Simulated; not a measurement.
Reactions of C₂H₇AlO, SMILES `CO[CH2][AlH2]`.

Calculated with an electronic-structure code (gas phase, PBE0-D4/def2-TZVP geometries, no zero-point term in ΔE). CCSD(T)/CBS adds triple-zeta CCSD(T) − MP2 to the extrapolated MP2 energy (def2 sets, frozen cores). This one scheme is used for every species. DFT in def2-TZVPP. Elements past krypton have def2 core potentials. For Br, Ge, I outer-core shells are correlated without core-valence functions, which leaves a few kJ/mol of doubt a bond. Scalar relativity is left out up to krypton. Each species was taken in one conformer, which may not be the lowest.

```json
{"reaction": "`CO[CH2][AlH2]` + `C[CH2][AlH][Br]` → `CO[CH2][AlH][CH3]` + `[CH3][AlH][Br]`", "CCSD(T)/CBS(def2) (kJ/mol)": "?"}
{"reaction": "`CO[CH2][AlH2]` + HCl → `[AlH2][CH2]Cl` + CH₃OH", "CCSD(T)/CBS(def2) (kJ/mol)": "-24"}
{"reaction": "`CO[CH2][AlH2]` + `N=CS` → `[AlH2]/[N]=C\\S` + dimethyl ether", "CCSD(T)/CBS(def2) (kJ/mol)": "-112"}
{"reaction": "`CO[CH2][AlH2]` + HI → `COCI` + `[AlH3]`", "CCSD(T)/CBS(def2) (kJ/mol)": "8"}
{"reaction": "`CO[CH2][AlH2]` + `C=N` → `N=[CH][AlH2]` + dimethyl ether", "CCSD(T)/CBS(def2) (kJ/mol)": "-8"}
{"reaction": "`CO[CH2][AlH2]` + `NC[SiH2]N` → `NC[SiH2][NH][AlH2]` + dimethyl ether", "CCSD(T)/CBS(def2) (kJ/mol)": "-127"}
{"reaction": "`CO[CH2][AlH2]` + `C[Si](O)(F)F` → `C[Si](F)(F)[O][AlH2]` + dimethyl ether", "CCSD(T)/CBS(def2) (kJ/mol)": "?"}
{"reaction": "`CO[CH2][AlH2]` + `C[NH][AlH][NH2]` → `[NH2][AlH][AlH2]` + `CNCOC`", "CCSD(T)/CBS(def2) (kJ/mol)": "?"}
{"reaction": "`CO[CH2][AlH2]` + `C[C]1(F)[CH2][GeH2]1` → `CO[CH2][AlH][F]` + `C[CH]1[CH2][GeH2]1`", "CCSD(T)/CBS(def2) (kJ/mol)": "-273"}
{"reaction": "`CO[CH2][AlH2]` + `CI` → `[AlH2][CH2]CI` + CH₃OH", "CCSD(T)/CBS(def2) (kJ/mol)": "-56"}
```

Q: Fill in the missing values. (Best estimate.)

A: Computed: `CO[CH2][AlH2]` + `C[CH2][AlH][Br]` → `CO[CH2][AlH][CH3]` + `[CH3][AlH][Br]`: -56.2 kJ/mol; `CO[CH2][AlH2]` + `C[Si](O)(F)F` → `C[Si](F)(F)[O][AlH2]` + dimethyl ether: -187.1 kJ/mol; `CO[CH2][AlH2]` + `C[NH][AlH][NH2]` → `[NH2][AlH][AlH2]` + `CNCOC`: +96.2 kJ/mol.

Largest T1 diagnostic: 0.015, for `[AlH2]/[N]=C\S`.

Wall-clock times of runs on species here (2 to 14 atoms): PBE0-D4/def2-TZVPP single point (27 runs), 0.2 to 4.5 s each on 2 to 4 threads; PBE0-D4/def2-TZVP relaxation (27 runs), 0.65 s to 3.1 min each on 2 to 4 threads; CCSD(T)/def2-TZVPP single point (27 runs), 0.25 s to 16 min each on 2 to 4 threads, plus one NVIDIA H100 GPU for one of the runs; PBE0-D4/def2-TZVP vibrational analysis (20 runs), 1.5 s to 3.9 min each on 2 to 4 threads. They ran on various AMD EPYC and Arm Neoverse processors (where recorded). Some hosts and some GPUs were shared with other jobs. The program was a development build.
